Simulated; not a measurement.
Cu(CO)(vinyl) (C3H3CuO). The state is a singlet with charge 0. Geometry r2SCAN-D4/def2-SVP; atoms count from 1.

Cartesian coordinates in Å:
```
Cu -0.582 0.484 0.822
C -1.647 0.577 2.277
O -2.316 0.630 3.198
C 0.541 0.374 -0.700
C 0.909 -0.778 -1.299
H 0.953 1.284 -1.171
H 0.578 -1.763 -0.943
H 1.565 -0.807 -2.184
```

Q: Estimate the Mulliken populations from the PBE0/def2-TZVP orbitals of the program.

A: 
```tsv
atom	charge (e)	d electrons
Cu1	-0.11	9.62
C2	0.20	–
O3	0.00	–
C4	-0.06	–
C5	-0.35	–
H6	0.11	–
H7	0.12	–
H8	0.11	–
```
Mulliken values and Mayer orders depend strongly on the basis.

Q: And the Mayer bond orders between bonded heavy atoms (over 0.3)?

A: Cu1–C2 0.71 (1.81 Å); Cu1–C4 0.88 (1.89 Å); C2–O3 2.39 (1.14 Å); C4–C5 2.01 (1.35 Å).
